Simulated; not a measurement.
Reactions of C2H5NSi, SMILES `C[SiH2]C#N`.

Calculated with an electronic-structure code (gas phase, PBE0-D4/def2-TZVP geometries, no zero-point term in ΔE). CCSD(T)/CBS adds triple-zeta CCSD(T) − MP2 to the extrapolated MP2 energy (def2 sets, frozen cores). This one scheme is used for every species, atoms too. DFT in def2-TZVPP. Open shells (•) are unrestricted, without spin–orbit coupling. Each species was taken in one conformer, which may not be the lowest.

```tsv
reaction	ωB97X-V (eV)	r2SCAN-D4 (eV)	B2PLYP (eV)	ωB97M-V (eV)
`C[SiH2]C#N` + `C=C(O)F` → `C=C(F)O[SiH2]C` + `C#N`	-0.49	-0.48	-0.49	-0.50
`C[SiH2]C#N` → H• + `C[SiH]C#N`•	4.22	3.97	4.13	4.24
`C[SiH2]C#N` + H₂ → `N#C[SiH3]` + CH₄	-0.22	-0.18	-0.26	-0.19
`C[SiH2]C#N` → `[CH2]` (triplet) + `N#C[SiH3]`	5.12	4.82	4.92	5.06
`C[SiH2]C#N` + HCl → `C[SiH2]Cl` + `C#N`	-0.58	-0.58	-0.56	-0.58
`C[SiH2]C#N` + CH₃OH → `CO[SiH2]C#N` + CH₄	-0.99	-0.99	-1.04	-0.99
`C[SiH2]C#N` + `F[Si]1(S)CC1` → `C[SiH](S)C#N` + `F[SiH]1CC1`	0.03	0.04	0.03	0.03
`C[SiH2]C#N` + `OC(O)O` → `N#COC(O)O` + `C[SiH3]`	1.26	1.16	1.30	1.31
`C[SiH2]C#N` → `C#N` + `C[SiH]`	3.02	3.10	2.89	2.87
`C[SiH2]C#N` + `[CH3]`• → `C[SiH]C#N`• + CH₄	-0.65	-0.71	-0.68	-0.65
```

(1) Give the CCSD(T)/CBS values in the same order. (Estimate.)

Largest T1 diagnostic: 0.022, for `C[SiH]C#N`•.

Answers

(1) Computed: -0.51, 4.26, -0.19, 5.02, -0.57, -1.00, 0.02, 1.42, 2.91, -0.64 eV.

Wall times of runs on species here (2 to 13 atoms): PBE0-D4/def2-TZVPP single point (21 runs), 0.05 to 4.1 s each on 2 to 4 threads, plus one NVIDIA H100 GPU for one of the runs; PBE0-D4/def2-TZVP vibrational analysis (19 runs), 0.15 s to 3.2 min each on 2 to 4 threads. They ran on various AMD EPYC, Arm Neoverse and Intel Xeon processors (where recorded). Some hosts and some GPUs were shared, so the times are rough. The program was a development build.
